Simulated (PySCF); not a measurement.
**Two-component Hartree-Fock for U⁵⁹⁺ (uranium, charge +59)**

Start: [Ar] 3d10 4s2 4p3; 4p1/2 filled at m_j = -1/2, +1/2; 4p3/2 filled at m_j = +3/2. Calculated with PySCF 2.14 in an even-tempered Gaussian basis (16 s from 10 bohr⁻², ratio 2.8; 14 p from 13 bohr⁻², ratio 2.8; 8 d from 24 bohr⁻², ratio 2.8; 4 f from 56 bohr⁻², ratio 3): generalised Hartree-Fock with the X2C-1e Hamiltonian and a Gaussian nucleus; one run each with spin-orbit coupling (SO) switched off, then screened by Boettger's factors.

| spinor shell | electrons | ε, spin-free (eV) | ε, screened SO (eV) | weight of nominal j (screened SO) | rms radius, screened SO (bohr) |
| --- | --- | --- | --- | --- | --- |
| 1s1/2 | 2 | -119856.6 | -119768.0 | 1.000 | 0.0153 |
| 2s1/2 | 2 | -25405.7 | -25373.6 | 1.000 | 0.0618 |
| 2p1/2 | 2 | -21754.9 | -24583.1 | 1.000 | 0.0517 |
| 2p3/2 | 4 | -21754.9 | -20737.8 | 1.000 | 0.0613 |
| 3s1/2 | 2 | -8918.1 | -8904.2 | 1.000 | 0.156 |
| 3p1/2 | 2 | -7878.8 | -8559.7 | 1.000 | 0.148 |
| 3p3/2 | 4 | -7878.8 | -7620.9 | 1.000 | 0.165 |
| 3d3/2 | 4 | -6990.1 | -7097.0 | 1.000 | 0.143 |
| 3d5/2 | 6 | -6990.1 | -6904.6 | 1.000 | 0.147 |
| 4s1/2 | 2 | -4264.6 | -4259.8 | 1.000 | 0.325 |
| 4p1/2 | 2 | -3913.1 | -4124.5 | 1.000 | 0.315 |
| 4p3/2 | 1 | -3913.1 | -3818.7 | 1.000 | 0.336 |

```tsv
quantity	spin-free	screened SO
E (hartree)	-25081.15448	-25174.46900
M_J	3/2	3/2
⟨J²⟩	3.750	3.750
⟨L²⟩	0.000	2.730
⟨S²⟩	3.750	1.584
```

Each row is a mean over spinors that exchange with the open shell spreads.

Breit and QED terms are absent; they matter most for the inner s and p1/2 levels.

Densities and radii are taken from the X2C orbitals without a picture-change correction, which distorts them close to the nucleus.

Without spin-orbit coupling the j labels of p, d and f shells carry no meaning; the spin-free column gives the mean over the occupied spinors of each nl shell.

Timing: of two timed runs behind this, the shorter took 9.7 s of wall time and the longer 21 s, on one thread of Arm Neoverse N1. The hosts were shared, so the times are rough. Work shared with other runs, such as the integrals, isn't counted.
